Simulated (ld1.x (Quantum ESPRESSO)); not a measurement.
# Plane-wave convergence, TM potential for fluorine

* Element: F (Z = 9)
* Generator: ld1.x (Quantum ESPRESSO) 7.5
* Type: norm-conserving Troullier–Martins (Kleinman–Bylander form)
* Functional: PW91
* Relativity: scalar-relativistic
* Frozen core: [He]
* Valence charge: 7
* Reference configuration: 2s2 2p3 (charge +2)
* Partial waves: 2p (bound): rc 1.60 bohr; 2s (bound): rc 0.80 bohr
* Local potential: the s channel
* Core correction: none

The pseudo-atom Hamiltonian at the reference potential is diagonalised in spherical Bessel functions j_l(qr) that vanish at 20 bohr, with q² up to the cutoff. All-electron valence levels (Ry): 2p -3.6118, 2s -5.0031.

Question: How do the lowest levels (Ry) of each channel move with the cutoff, and are there ghosts?

Answer:

```csv
cutoff (Ry),p #1,s #1,d #1,f #1,f #2,Σ f·Δε (mRy)
8,-1.8885,-4.6169,-0.5477,-0.2520,-0.1371,5942.6
15,-2.5000,-4.7613,-0.5549,-0.2520,-0.1371,3819.1
21,-2.8624,-4.7661,-0.5582,-0.2520,-0.1371,2722.3
35,-3.4580,-4.8369,-0.5593,-0.2520,-0.1371,794.0
45,-3.5773,-4.8995,-0.5595,-0.2520,-0.1371,311.0
60,-3.6093,-4.9640,-0.5595,-0.2520,-0.1371,85.9
90,-3.6114,-4.9962,-0.5595,-0.2520,-0.1371,15.4
110,-3.6117,-4.9973,-0.5595,-0.2520,-0.1371,12.1
160,-3.6118,-4.9997,-0.5596,-0.2520,-0.1371,6.9
200,-3.6118,-5.0023,-0.5596,-0.2520,-0.1371,1.8
300,-3.6118,-5.0030,-0.5596,-0.2520,-0.1371,0.3
400,-3.6118,-5.0031,-0.5596,-0.2520,-0.1371,0.0
```

Result: no extra level below or beside the all-electron valence levels (p, s, d, f tested); 10 mRy is reached at 140 Ry and 1 mRy at 230 Ry.

Its largest configuration-test error is +1833 meV.

Cost: the run behind this took 2 s (wall time) on one thread (processor not recorded).
